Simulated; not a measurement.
One change: `[CH3][Ga]([SiH3])[SH]` becomes `[CH3][Ga]([NH2])[SH]`.

PBE0-D4/def2-TZVP geometries, multiplicity 1. Each molecule was computed in one conformer, which needn't be the lowest.

Scalar relativity is left out up to krypton.

```csv
property,`[CH3][Ga]([SiH3])[SH]`
LUMO energy (ωB97M-V/def2-TZVPP) / eV,0.25
HOMO–LUMO gap (B3LYP/def2-TZVPP) / eV,5.61
HOMO–LUMO gap (PBE0/def2-TZVPP) / eV,6.07
size of the dipole moment (PBE/def2-TZVPP) / D,1.84
LUMO energy (PBE0/def2-TZVPP) / eV,-1.47
size of the dipole moment (ωB97M-V/def2-TZVPP) / D,1.87
```

(1) Give the same properties after the change, and the shifts. (Estimate.)

Answers

(1) The calculation gave: 
```csv
property,`[CH3][Ga]([NH2])[SH]`,shift
LUMO energy (ωB97M-V/def2-TZVPP) / eV,1.71,1.46
HOMO–LUMO gap (B3LYP/def2-TZVPP) / eV,6.55,0.94
HOMO–LUMO gap (PBE0/def2-TZVPP) / eV,7.05,0.98
size of the dipole moment (PBE/def2-TZVPP) / D,2.10,0.26
LUMO energy (PBE0/def2-TZVPP) / eV,0.04,1.51
size of the dipole moment (ωB97M-V/def2-TZVPP) / D,2.09,0.22
```

With PBE0 the HOMO rises by 0.53 eV and the LUMO rises by 1.51 eV, so the gap widens by about 0.98 eV. PBE moves the HOMO by 0.67 eV and ωB97M-V by 0.37 eV. Dipoles are sizes alone; their direction can turn.

B3LYP here is the variant with VWN-RPA as its local correlation; programs differ in this.

Positive LUMOs are unbound, so they and the gaps depend on the basis.

Wall times of runs on species here (10 to 11 atoms): PBE0-D4/def2-TZVPP single point (2 runs), 3.3 to 4.2 s each on 2 to 4 threads; PBE0-D4/def2-TZVP vibrational analysis, 50 s on one NVIDIA H100 GPU, with 2 threads. They ran on AMD EPYC 7R13 or Arm Neoverse V2. The hosts and some GPUs were shared, so the times are rough. The program was a development build.
